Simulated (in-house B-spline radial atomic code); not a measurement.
The outermost shell (largest non-relativistic mean radius) with and without relativity; Dirac values are averaged over j. Computed with a radial B-spline atomic code at the basis-set limit: non-relativistic Hartree-Fock and Dirac-Hartree-Fock, averages of the configuration (point nuclei without relativity, finite nuclei with it).

For ions that NIST doesn't list, the configuration is carried over from the isoelectronic series.

```tsv
ion	configuration	outermost shell	radius non-relativistic (bohr)	radius Dirac (bohr)	radius change (%)	level non-relativistic (eV)	level Dirac (eV)	spin-orbit splitting (eV)
B+	[He] 2s2	2s	1.7982	1.7976	-0.031842	-23.778	-23.785	-
C+	[He] 2s2 2p1	2s	1.4755	1.4748	-0.050969	-31.396	-31.413	-
Ne+	[He] 2s2 2p5	?	?	?	?	?	?	?
Si+	[Ne] 3s2 3p1	?	?	?	?	?	?	?
V+	[Ar] 3d4	3d	1.4884	1.4976	0.615	-14.796	-14.687	0.053819
Cr+	[Ar] 3d5	?	?	?	?	?	?	?
Mo+	[Kr] 4d5	4d	1.844	1.8669	1.2415	-15.229	-14.958	0.2071
Ba+	[Xe] 6s1	6s	4.6929	4.539	-3.2785	-9.082	-9.3925	-
Eu+	[Xe] 4f7 6s1	6s	4.3049	4.0876	-5.047	-9.889	-10.422	-
Au+	[Xe] 4f14 5d10	5d	1.5251	1.553	1.8276	-21.788	-20.849	1.7613
Bi+	[Xe] 4f14 5d10 6s2 6p2	6p	2.9073	2.8111	-3.3081	-14.879	-15.128	2.3384
Lv+	[Rn] 5f14 6d10 7s2 7p3	7p	2.9952	2.7876	-6.9289	-15.263	-16.56	8.4458
```

Problem. Fill in the row of Ne+.

Solution. outermost shell: 2p; radius non-relativistic (bohr): 0.87588; radius Dirac (bohr): 0.87567; radius change (%): -0.024809; level non-relativistic (eV): -43.718; level Dirac (eV): -43.703; spin-orbit splitting (eV): 0.1277.

Problem. Fill in the row of Si+.

Solution. outermost shell: 3p; radius non-relativistic (bohr): 2.4701; radius Dirac (bohr): 2.4702; radius change (%): 0.0039453; level non-relativistic (eV): -15.942; level Dirac (eV): -15.931; spin-orbit splitting (eV): 0.037774.

Problem. Fill in the row of Cr+.

Solution. outermost shell: 3d; radius non-relativistic (bohr): 1.3588; radius Dirac (bohr): 1.3667; radius change (%): 0.58199; level non-relativistic (eV): -16.139; level Dirac (eV): -16.018; spin-orbit splitting (eV): 0.0815.

Cost: 24 timed runs behind this took 0.02 to 3.5 s of wall time each (median 0.32 s), on one thread (processor not recorded).
